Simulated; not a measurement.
**Nudged elastic band run: Cl3FH4NOTa**

input.yaml

```yaml
crystal:
  periodic: [false, false, false]
  atoms:
    - { symbol: Ta, position_ang: [-0.194287, 0.413404, 0.138432] }
    - { symbol: O, position_ang: [1.649734, 0.20834, 0.202411] }
    - { symbol: H, position_ang: [2.289074, 0.149807, 0.900957] }
    - { symbol: F, position_ang: [-0.194585, 0.325193, 2.02316] }
    - { symbol: Cl, position_ang: [-0.177881, 0.502931, -2.21164] }
    - { symbol: Cl, position_ang: [-1.070167, 2.545582, 0.299487] }
    - { symbol: Cl, position_ang: [-1.562356, -1.456836, 0.131384] }
    - { symbol: "N", position_ang: [1.777215, -3.057496, -1.553005] }
    - { symbol: H, position_ang: [1.123239, -3.371788, -0.857151] }
    - { symbol: H, position_ang: [1.250328, -2.653921, -2.308518] }
    - { symbol: H, position_ang: [2.336284, -2.326014, -1.149616] }
basis:
  gaussian: { orbitals: def2-SVP }
hamiltonian:
  xc: hf
neb:
  order_check: false
  images: 7
  f_tol: 0.05
  max_iterations: 60
  final_atoms:
    - { symbol: Ta, position_ang: [-0.11016246, -0.59120969, -0.31511376] }
    - { symbol: O, position_ang: [2.09990539, 0.01525434, -0.12504462] }
    - { symbol: H, position_ang: [2.35286857, 0.82197694, 0.30870005] }
    - { symbol: F, position_ang: [0.22837307, -1.32028184, 1.39050575] }
    - { symbol: Cl, position_ang: [0.03038529, 0.17630478, -2.55285602] }
    - { symbol: Cl, position_ang: [-0.18871255, 1.64133347, 0.6071008] }
    - { symbol: Cl, position_ang: [-2.38272826, -1.01664936, -0.28998865] }
    - { symbol: "N", position_ang: [0.65220054, -2.28890349, -0.96116083] }
    - { symbol: H, position_ang: [0.88802076, -3.0412523, -0.33726134] }
    - { symbol: H, position_ang: [0.82725017, -2.53075671, -1.91938142] }
    - { symbol: H, position_ang: [2.82919748, -0.58661413, -0.18959897] }
  initial_path:
    images:
      - { positions_ang: [[-0.194287, 0.413404, 0.138432], [1.649734, 0.20834, 0.202411], [2.289074, 0.149807, 0.900957], [-0.194585, 0.325193, 2.02316], [-0.177881, 0.502931, -2.21164], [-1.070167, 2.545582, 0.299487], [-1.562356, -1.456836, 0.131384], [1.777215, -3.057496, -1.553005], [1.123239, -3.371788, -0.857151], [1.250328, -2.653921, -2.308518], [2.336284, -2.326014, -1.149616]] }
      - { positions_ang: [[-0.14506961, 0.31407965, 0.0965281], [1.83029399, 0.15308955, 0.15585028], [2.38865905, -0.02034746, 0.88162269], [-0.15440184, 0.25804813, 1.99238182], [-0.12110783, 0.36826479, -2.28327981], [-1.10394705, 2.45155374, 0.20031326], [-1.48649535, -1.61944537, 0.09643187], [1.52649082, -2.80528249, -1.44510747], [0.99287209, -3.27581845, -0.80823214], [1.25761055, -2.4901838, -2.24438652], [2.24169317, -2.05475629, -1.02622108]] }
      - { positions_ang: [[-0.09585222, 0.2147553, 0.0546242], [2.01085398, 0.0978391, 0.10928955], [2.4882441, -0.19050192, 0.86228838], [-0.11421868, 0.19090326, 1.96160363], [-0.06433465, 0.23359858, -2.35491962], [-1.13772709, 2.35752547, 0.10113953], [-1.41063471, -1.78205474, 0.06147974], [1.27576665, -2.55306898, -1.33720994], [0.86250517, -3.17984889, -0.75931329], [1.26489311, -2.32644659, -2.18025504], [2.14710235, -1.78349859, -0.90282615]] }
      - { positions_ang: [[-0.04663483, 0.11543095, 0.01272031], [2.19141397, 0.04258865, 0.06272883], [2.58782914, -0.36065638, 0.84295407], [-0.07403552, 0.12375838, 1.93082545], [-0.00756148, 0.09893237, -2.42655943], [-1.17150714, 2.26349721, 0.00196579], [-1.33477406, -1.94466411, 0.02652762], [1.02504247, -2.30085546, -1.22931241], [0.73213826, -3.08387934, -0.71039443], [1.27217566, -2.16270939, -2.11612356], [2.05251152, -1.51224088, -0.77943123]] }
      - { positions_ang: [[0.00258256, 0.0161066, -0.02918359], [2.37197396, -0.01266181, 0.0161681], [2.68741419, -0.53081084, 0.82361976], [-0.03385236, 0.05661351, 1.90004726], [0.0492117, -0.03573385, -2.49819925], [-1.20528718, 2.16946894, -0.09720795], [-1.25891342, -2.10727348, -0.00842451], [0.7743183, -2.04864195, -1.12141488], [0.60177134, -2.98790978, -0.66147557], [1.27945821, -1.99897219, -2.05199207], [1.9579207, -1.24098317, -0.65603631]] }
      - { positions_ang: [[-0.02560369, -0.13572247, -0.10066613], [2.30395682, -0.00568277, -0.01913508], [2.60377779, -0.19261389, 0.69488984], [0.031704, -0.28761033, 1.77266188], [0.0445051, 0.01727581, -2.51186344], [-0.95114352, 2.03743507, 0.07886924], [-1.53986713, -1.83461745, -0.07881555], [0.74378886, -2.10870734, -1.08135137], [0.6733337, -3.00124541, -0.58042201], [1.1664062, -2.13191832, -2.01883941], [2.17573989, -1.07739091, -0.53942697]] }
      - { positions_ang: [[-0.05378995, -0.28755155, -0.17214868], [2.23593968, 0.00129627, -0.05443826], [2.52014138, 0.14558305, 0.56615991], [0.09726036, -0.63183417, 1.64527651], [0.03979849, 0.07028547, -2.52552763], [-0.69699986, 1.9054012, 0.25494642], [-1.82082084, -1.56196142, -0.14920658], [0.71325942, -2.16877272, -1.04128785], [0.74489605, -3.01458104, -0.49936846], [1.05335419, -2.26486445, -1.98568675], [2.39355909, -0.91379865, -0.42281764]] }
      - { positions_ang: [[-0.0819762, -0.43938062, -0.24363122], [2.16792253, 0.0082753, -0.08974144], [2.43650498, 0.48378, 0.43742998], [0.16281671, -0.97605801, 1.51789113], [0.03509189, 0.12329513, -2.53919182], [-0.44285621, 1.77336734, 0.43102361], [-2.10177455, -1.28930539, -0.21959761], [0.68272998, -2.22883811, -1.00122434], [0.81645841, -3.02791667, -0.4183149], [0.94030218, -2.39781058, -1.95253408], [2.61137828, -0.75020639, -0.3062083]] }
      - { positions_ang: [[-0.11016246, -0.59120969, -0.31511376], [2.09990539, 0.01525434, -0.12504462], [2.35286857, 0.82197694, 0.30870005], [0.22837307, -1.32028184, 1.39050575], [0.03038529, 0.17630478, -2.55285602], [-0.18871255, 1.64133347, 0.6071008], [-2.38272826, -1.01664936, -0.28998865], [0.65220054, -2.28890349, -0.96116083], [0.88802076, -3.0412523, -0.33726134], [0.82725017, -2.53075671, -1.91938142], [2.82919748, -0.58661413, -0.18959897]] }
```

Launched with:

```bash
$ dft run input.yaml --threads 4 --pin off --max-ram 5120MiB --backend cpu --events-out ev --progress --plain --runs-dir out
```

Output, in part (warnings, iteration lines):

```
NEB end point (image 0): max|allowed force component| = 2.437e-2 eV/Å (the criterion of neb.relax_end_points is 1.000e-2)
NEB end point (image 8): max|allowed force component| = 1.400e-2 eV/Å (the criterion of neb.relax_end_points is 1.000e-2)
NEB iter   1: max|band force component| = 3.520e1 eV/Å  barrier→ = 6.7632 eV  barrier← = 7.0902 eV  Δτ_max = 0.2000 Å  (375 SCF iters)
NEB iter   2: max|band force component| = 4.511e0 eV/Å  barrier→ = 2.6717 eV  barrier← = 2.9987 eV  Δτ_max = 0.2000 Å  (305 SCF iters)
NEB iter   3: max|band force component| = 1.648e1 eV/Å  barrier→ = 1.2918 eV  barrier← = 1.6187 eV  Δτ_max = 0.1029 Å  (294 SCF iters)
NEB iter   4: max|band force component| = 3.502e0 eV/Å  barrier→ = 0.9982 eV  barrier← = 1.3252 eV  Δτ_max = 0.1970 Å  (283 SCF iters)
NEB iter   5: max|band force component| = 1.565e0 eV/Å  barrier→ = 0.8534 eV  barrier← = 1.1804 eV  Δτ_max = 0.1998 Å  (280 SCF iters)
NEB iter   6: max|band force component| = 2.120e0 eV/Å  barrier→ = 0.9296 eV  barrier← = 1.2566 eV  Δτ_max = 0.1012 Å  (293 SCF iters)
NEB iter   7: max|band force component| = 1.031e0 eV/Å  barrier→ = 0.8484 eV  barrier← = 1.1754 eV  Δτ_max = 0.1995 Å  (284 SCF iters)
NEB iter   8: max|band force component| = 5.756e-1 eV/Å  barrier→ = 1.0300 eV  barrier← = 1.3570 eV  Δτ_max = 0.2000 Å  (281 SCF iters)
NEB iter   9: max|band force component| = 9.287e0 eV/Å  barrier→ = 1.1522 eV  barrier← = 1.4792 eV  Δτ_max = 0.1009 Å  (289 SCF iters)
NEB iter  10: max|band force component| = 2.194e0 eV/Å  barrier→ = 1.1703 eV  barrier← = 1.4972 eV  Δτ_max = 0.2000 Å  (281 SCF iters)
NEB iter  11: max|band force component| = 6.868e-1 eV/Å  barrier→ = 1.1877 eV  barrier← = 1.5147 eV  Δτ_max = 0.1895 Å  (283 SCF iters)
NEB iter  12: max|band force component| = 6.588e-1 eV/Å  barrier→ = 1.1443 eV  barrier← = 1.4713 eV  Δτ_max = 0.2000 Å  (284 SCF iters)
NEB iter  13: max|band force component| = 1.439e0 eV/Å  barrier→ = 1.0903 eV  barrier← = 1.4173 eV  Δτ_max = 0.1009 Å  (280 SCF iters)
NEB iter  14: max|band force component| = 9.187e-1 eV/Å  barrier→ = 1.0130 eV  barrier← = 1.3400 eV  Δτ_max = 0.1008 Å  (284 SCF iters)
NEB iter  15: max|band force component| = 8.509e-1 eV/Å  barrier→ = 0.8649 eV  barrier← = 1.1919 eV  Δτ_max = 0.1013 Å  (283 SCF iters)
NEB iter  16: max|band force component| = 9.885e-1 eV/Å  barrier→ = 0.7380 eV  barrier← = 1.0650 eV  Δτ_max = 0.0503 Å  (284 SCF iters)
NEB iter  17: max|band force component| = 1.059e0 eV/Å  barrier→ = 0.6441 eV  barrier← = 0.9710 eV  Δτ_max = 0.0252 Å  (283 SCF iters)
NEB iter  18: max|band force component| = 9.585e-1 eV/Å  barrier→ = 0.5858 eV  barrier← = 0.9128 eV  Δτ_max = 0.0251 Å  (291 SCF iters)
NEB iter  19: max|band force component| = 7.500e-1 eV/Å  barrier→ = 0.5260 eV  barrier← = 0.8529 eV  Δτ_max = 0.0501 Å  (289 SCF iters)
NEB iter  20: max|band force component| = 7.194e-1 eV/Å  barrier→ = 0.4307 eV  barrier← = 0.7577 eV  Δτ_max = 0.1003 Å  (284 SCF iters)
NEB iter  21: max|band force component| = 7.333e-1 eV/Å  barrier→ = 0.4039 eV  barrier← = 0.7309 eV  Δτ_max = 0.1000 Å  (285 SCF iters)
NEB iter  22: max|band force component| = 6.146e-1 eV/Å  barrier→ = 0.3947 eV  barrier← = 0.7217 eV  Δτ_max = 0.1007 Å  (284 SCF iters)
NEB iter  23: max|band force component| = 5.663e-1 eV/Å  barrier→ = 0.3814 eV  barrier← = 0.7084 eV  Δτ_max = 0.0504 Å  (283 SCF iters)
NEB iter  24: max|band force component| = 5.416e-1 eV/Å  barrier→ = 0.3642 eV  barrier← = 0.6912 eV  Δτ_max = 0.0500 Å  (288 SCF iters)
NEB iter  25: max|band force component| = 3.444e-1 eV/Å  barrier→ = 0.3436 eV  barrier← = 0.6705 eV  CI = image 6  Δτ_max = 0.1010 Å  (283 SCF iters)
NEB iter  26: max|band force component| = 2.178e-1 eV/Å  barrier→ = 0.3805 eV  barrier← = 0.7075 eV  CI = image 6  Δτ_max = 0.1002 Å  (289 SCF iters)
NEB iter  27: max|band force component| = 2.165e-1 eV/Å  barrier→ = 0.3915 eV  barrier← = 0.7185 eV  CI = image 6  Δτ_max = 0.0502 Å  (286 SCF iters)
NEB iter  28: max|band force component| = 1.991e-1 eV/Å  barrier→ = 0.3877 eV  barrier← = 0.7147 eV  CI = image 6  Δτ_max = 0.0502 Å  (284 SCF iters)
NEB iter  29: max|band force component| = 1.680e-1 eV/Å  barrier→ = 0.3869 eV  barrier← = 0.7139 eV  CI = image 6  Δτ_max = 0.0502 Å  (287 SCF iters)
NEB iter  30: max|band force component| = 1.566e-1 eV/Å  barrier→ = 0.3864 eV  barrier← = 0.7134 eV  CI = image 6  Δτ_max = 0.0501 Å  (287 SCF iters)
NEB iter  31: max|band force component| = 1.324e-1 eV/Å  barrier→ = 0.3861 eV  barrier← = 0.7131 eV  CI = image 6  Δτ_max = 0.0501 Å  (288 SCF iters)
NEB iter  32: max|band force component| = 2.135e-1 eV/Å  barrier→ = 0.3860 eV  barrier← = 0.7130 eV  CI = image 6  Δτ_max = 0.0501 Å  (289 SCF iters)
NEB iter  33: max|band force component| = 2.140e-1 eV/Å  barrier→ = 0.3859 eV  barrier← = 0.7129 eV  CI = image 6  Δτ_max = 0.1005 Å  (293 SCF iters)
NEB iter  34: max|band force component| = 2.414e-1 eV/Å  barrier→ = 0.3859 eV  barrier← = 0.7129 eV  CI = image 6  Δτ_max = 0.1002 Å  (285 SCF iters)
NEB iter  35: max|band force component| = 2.441e-1 eV/Å  barrier→ = 0.3859 eV  barrier← = 0.7129 eV  CI = image 6  Δτ_max = 0.0999 Å  (285 SCF iters)
NEB iter  36: max|band force component| = 2.242e-1 eV/Å  barrier→ = 0.3859 eV  barrier← = 0.7129 eV  CI = image 6  Δτ_max = 0.1003 Å  (285 SCF iters)
NEB iter  37: max|band force component| = 3.326e-1 eV/Å  barrier→ = 0.3859 eV  barrier← = 0.7129 eV  CI = image 6  Δτ_max = 0.0502 Å  (281 SCF iters)
NEB iter  38: max|band force component| = 3.113e-1 eV/Å  barrier→ = 0.3859 eV  barrier← = 0.7129 eV  CI = image 6  Δτ_max = 0.0503 Å  (286 SCF iters)
NEB iter  39: max|band force component| = 1.738e-1 eV/Å  barrier→ = 0.3859 eV  barrier← = 0.7129 eV  CI = image 6  Δτ_max = 0.0502 Å  (286 SCF iters)
NEB iter  40: max|band force component| = 1.630e-1 eV/Å  barrier→ = 0.3859 eV  barrier← = 0.7129 eV  CI = image 6  Δτ_max = 0.0504 Å  (286 SCF iters)
NEB iter  41: max|band force component| = 1.881e-1 eV/Å  barrier→ = 0.3859 eV  barrier← = 0.7129 eV  CI = image 6  Δτ_max = 0.0502 Å  (284 SCF iters)
NEB iter  42: max|band force component| = 2.147e-1 eV/Å  barrier→ = 0.3859 eV  barrier← = 0.7129 eV  CI = image 6  Δτ_max = 0.1008 Å  (286 SCF iters)
NEB iter  43: max|band force component| = 2.100e-1 eV/Å  barrier→ = 0.3859 eV  barrier← = 0.7129 eV  CI = image 6  Δτ_max = 0.1006 Å  (284 SCF iters)
NEB iter  44: max|band force component| = 2.616e-1 eV/Å  barrier→ = 0.3859 eV  barrier← = 0.7129 eV  CI = image 6  Δτ_max = 0.1011 Å  (286 SCF iters)
NEB iter  45: max|band force component| = 2.569e-1 eV/Å  barrier→ = 0.3859 eV  barrier← = 0.7129 eV  CI = image 6  Δτ_max = 0.1005 Å  (286 SCF iters)
NEB iter  46: max|band force component| = 2.168e-1 eV/Å  barrier→ = 0.3859 eV  barrier← = 0.7129 eV  CI = image 6  Δτ_max = 0.1004 Å  (286 SCF iters)
NEB iter  47: max|band force component| = 1.545e-1 eV/Å  barrier→ = 0.3859 eV  barrier← = 0.7129 eV  CI = image 6  Δτ_max = 0.1005 Å  (288 SCF iters)
NEB iter  48: max|band force component| = 1.424e-1 eV/Å  barrier→ = 0.3859 eV  barrier← = 0.7129 eV  CI = image 6  Δτ_max = 0.1011 Å  (288 SCF iters)
NEB iter  49: max|band force component| = 1.045e-1 eV/Å  barrier→ = 0.3859 eV  barrier← = 0.7129 eV  CI = image 6  Δτ_max = 0.1008 Å  (289 SCF iters)
NEB iter  50: max|band force component| = 1.079e-1 eV/Å  barrier→ = 0.3859 eV  barrier← = 0.7129 eV  CI = image 6  Δτ_max = 0.0502 Å  (286 SCF iters)
NEB iter  51: max|band force component| = 1.036e-1 eV/Å  barrier→ = 0.3859 eV  barrier← = 0.7129 eV  CI = image 6  Δτ_max = 0.0500 Å  (288 SCF iters)
NEB iter  52: max|band force component| = 1.457e-1 eV/Å  barrier→ = 0.3859 eV  barrier← = 0.7129 eV  CI = image 6  Δτ_max = 0.0501 Å  (288 SCF iters)
NEB iter  53: max|band force component| = 1.713e-1 eV/Å  barrier→ = 0.3859 eV  barrier← = 0.7129 eV  CI = image 6  Δτ_max = 0.1003 Å  (289 SCF iters)
NEB iter  54: max|band force component| = 1.237e-1 eV/Å  barrier→ = 0.3859 eV  barrier← = 0.7129 eV  CI = image 6  Δτ_max = 0.0999 Å  (287 SCF iters)
NEB iter  55: max|band force component| = 2.272e-1 eV/Å  barrier→ = 0.3859 eV  barrier← = 0.7129 eV  CI = image 6  Δτ_max = 0.0501 Å  (287 SCF iters)
NEB iter  56: max|band force component| = 1.658e-1 eV/Å  barrier→ = 0.3859 eV  barrier← = 0.7129 eV  CI = image 6  Δτ_max = 0.0501 Å  (290 SCF iters)
NEB iter  57: max|band force component| = 1.315e-1 eV/Å  barrier→ = 0.3859 eV  barrier← = 0.7129 eV  CI = image 6  Δτ_max = 0.0501 Å  (286 SCF iters)
NEB iter  58: max|band force component| = 1.059e-1 eV/Å  barrier→ = 0.3858 eV  barrier← = 0.7128 eV  CI = image 6  Δτ_max = 0.0498 Å  (290 SCF iters)
NEB iter  59: max|band force component| = 1.007e-1 eV/Å  barrier→ = 0.3857 eV  barrier← = 0.7126 eV  CI = image 6  Δτ_max = 0.0499 Å  (291 SCF iters)
NEB iter  60: max|band force component| = 8.923e-2 eV/Å  barrier→ = 0.3855 eV  barrier← = 0.7125 eV  CI = image 6  Δτ_max = 0.0745 Å  (291 SCF iters)
Error: NEB band did not converge after 60 iterations: max|band force component| = 8.92e-2 eV/Å (threshold 5.0e-2); raise `neb.max_iterations` in a new run, which can start from the last band evaluated (`neb.initial_path`, with `crystal.atoms` and `neb.final_atoms` set to its first and last images), …
```

The run ended unconverged. The band didn't meet its force threshold, so its energies are provisional: the largest band force was still 0.09 eV/Å, and over the last iterations the top stayed at 0.39 eV. Neighbouring images lie up to 3.8 Å apart, so the band is torn or far too coarse. Inner images lie below an end point, which means an intermediate or an end that isn't the lowest structure nearby. The orbitals stay closed-shell, which can raise the energy where a bond breaks towards radicals; this wasn't checked here.

Final band (atoms are numbered from 1 in the order of the input):

```csv
image,path coordinate (Å),energy (kJ/mol),N8–H11 (Å),Ta1–N8 (Å),O2–H11 (Å)
0,0.00,0.0,1.01,4.34,2.95
1,3.77,1.3,1.00,4.34,3.94
2,7.55,-113.5,1.01,2.37,3.16
3,11.31,-59.0,1.01,2.36,2.68
4,15.07,-110.6,1.01,2.35,2.90
5,18.83,-21.9,3.69,1.97,0.95
6,22.59,37.2,3.37,1.97,0.95
7,24.56,-7.5,3.53,1.97,0.95
8,26.53,-31.5,2.87,1.97,0.95
```

The run took 25 min on 4 threads of Arm Neoverse N1, on a shared host, peak memory 0.56 GiB.
